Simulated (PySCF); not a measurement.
C$_{2}$H$_{8}$AsGa (SMILES [CH3][Ga]([CH3])[AsH2]), singlet, at a GFN2-xTB geometry (such geometries of metal compounds can be far from the true shape).

The PySCF input:
```python
from pyscf import gto, scf

mol = gto.Mole()
mol.atom = '''
    Ga    0.41134409   -0.56738828    0.35285170
    C     2.18358417   -1.24807119   -0.44447018
    H     2.08508967   -2.27947158   -0.80004424
    H     2.98808853   -1.24152256    0.29780563
    H     2.50593038   -0.63357006   -1.29263499
    C    -0.31834019   -1.52571280    2.02293460
    H    -0.59825314   -2.55939518    1.79183208
    H    -1.20733864   -1.02234374    2.41957394
    H     0.42763898   -1.56773446    2.82282014
    As   -0.83362992    1.28794510   -0.69983659
    H    -2.06946727    0.43296341   -0.53463662
    H    -0.56503154    0.60062655   -2.01929770
'''
mol.basis = 'pcseg-0'
mol.verbose = 4
mol.build()

mf = scf.RHF(mol)
mf = mf.density_fit(auxbasis='def2-universal-jkfit')
mf.kernel()
mf.analyze()
```

### Question
What HOMO-LUMO gap does DF-HF/pcseg-0 (PySCF) give?

### Answer
11.03 eV

### Question
Give the number of basis functions at the level DF-HF/pcseg-0.

### Answer
78

### Question
What is the computed HOMO energy (DF-HF/pcseg-0)?

### Answer
-9.30 eV
